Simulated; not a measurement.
Consider the cleavage of the B–B bond: `CB([SiH3])BCl` + `CCO` → `CCOBCl` + `CB[SiH3]`.

Program: an electronic-structure code. Geometries: PBE0-D4/def2-TZVP. ΔE: electronic, gas phase. CCSD(T)/CBS adds triple-zeta CCSD(T) − MP2 to the extrapolated MP2 energy (def2 sets, frozen cores). One conformer a species, not always the lowest.

```tsv
level	ΔE (eV)
HF/def2-QZVPP	-1.73
MP2/def2-QZVPP	-1.60
```

Q: What does CCSD(T)/CBS give? (Estimate.)

A: Computed: -1.55 eV. The listed levels differ from it by -0.18, -0.05 eV.

Largest T1 diagnostic among the species: 0.013.

From PBE to PBE0 (25 % exact exchange), in def2-TZVPP and without D4, ΔE moves by −0.04 eV. The D4 term adds +0.04 eV with B3LYP and +0.03 eV with PBE0; it sums over pairs of atoms, weighted by their polarisabilities, and B3LYP, whose exchange is more repulsive, gets the larger term.

B3LYP here is the variant with VWN-RPA as its local correlation; programs differ in this.

CCSD(T)/CBS has its own doubt, a few kJ/mol and more with outer-core shells, so smaller differences from it don't rank the levels.

Wall times of runs on species here (9 to 12 atoms): PBE0-D4/def2-TZVPP single point (4 runs), 1.4 to 3.8 s each; PBE0-D4/def2-TZVP vibrational analysis (3 runs), 63 s to 1.8 min each. They ran on 2 to 4 threads of Arm Neoverse V1 or Intel Xeon Platinum 8581C (where recorded). Some hosts were shared, and the program was a development build.
